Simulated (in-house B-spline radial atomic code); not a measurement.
Settings and results of a run for Es⁸⁰⁺ (with a hole in an inner shell). Computed with an all-electron radial atomic-structure program (B-spline basis): Dirac-Hartree-Fock, average of configuration, Fermi nucleus of rms radius 5.85048 fm.

Command:
```bash
python run_scf.py task.json out
```
Settings (nuclear radius in fm, mass in u):
```
Z                99
configuration    1s2 2s1 2p6 3s2 3p6 3d2
hamiltonian      dirac
method           hf
spin_polarised   False
nucleus          fermi
rms_radius       5.85048
atomic_mass      252.08298
speed_of_light   137.035999084
```

Output (hartree, bohr):
```
 radial grid: 52 intervals, B-splines of order 8, outer radius 0.855 bohr

 iter        energy (Eh)    residual
    1      -24951.037212    1.91e+01
    2      -25020.166499    9.41e-01
    3      -25020.268654    4.51e-01
    4      -25020.291952    2.16e-01
    5      -25020.298829    9.32e-03
    6      -25020.298843    1.36e-05
    7      -25020.298843    1.68e-07

 total energy                    -25020.29884
 kinetic                           33363.6721
 electron-nucleus                 -60396.0458
 electron-electron                  2012.0749

 first-order corrections (not in the total)
   Gaunt                            43.2128
   retardation                      -4.0844
   frequency dependence             -1.4102
   self-energy                      43.4262
   Uehling                         -12.2417
   Wichmann-Kroll                    0.7072
   recoil                            0.0345

 orbital      occ     eigenvalue          <r>       <r^2>       <1/r>       <r^4>       r_max    small
 1s1/2      2.000     -5405.1743    0.0121982 0.000211366      140.56 1.31331e-07    0.007066  1.51e-01
 2s1/2      1.000     -1258.2310    0.0499014  0.00302435     36.5274 1.65502e-05     0.04304  3.68e-02
 2p1/2      2.000     -1226.5452    0.0398314  0.00202951     36.5168 9.01217e-06     0.02997  3.70e-02
 2p3/2      4.000     -1017.5587    0.0507137   0.0031287     25.1242 1.90772e-05     0.03966  3.05e-02
 3s1/2      2.000      -488.8763     0.124654   0.0179212     13.9858 0.000481076      0.1186  1.42e-02
 3p1/2      2.000      -476.7122     0.115868   0.0157584     13.8319 0.000390003      0.1087  1.40e-02
 3p3/2      4.000      -421.1091     0.132695   0.0204446     10.7374 0.000638223       0.126  1.23e-02
 3d3/2      0.800      -407.1984     0.112457   0.0146762     10.6203 0.000362294     0.09485  1.21e-02
 3d5/2      1.200      -395.7894     0.117379   0.0158738     10.0408 0.000415868     0.09931  1.17e-02
```

Time taken, with all properties: 0.34 s on 1 thread of Arm Neoverse V1, on a shared host.

For the Dirac Hamiltonian the kinetic term is c α·p + (β - 1)c².
